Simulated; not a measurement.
Harmonic frequencies (cm⁻¹) at PBE0-D4/def2-TZVP from the program: 119, 197, 464, 620, 648, 684, 733, 856, 857, 878, 1268, 1449, 1454, 2159, 2163, 3065, 3155, 3166.

**Question.** Which molecule is it?
A. `F[CH2][GeH3]`
B. `[CH3][GeH2][F]`
C. `[OH][GeH2][F]`
D. `[CH3][GeH]([OH])[F]`

**Answer.** B.

Wall-clock times of runs on species here: PBE0-D4/def2-TZVP vibrational analysis (4 runs), 44 to 86 s each. They ran on 2 to 4 threads of AMD EPYC 7R13 or Arm Neoverse V1 (where recorded). Some shared hosts; development build.
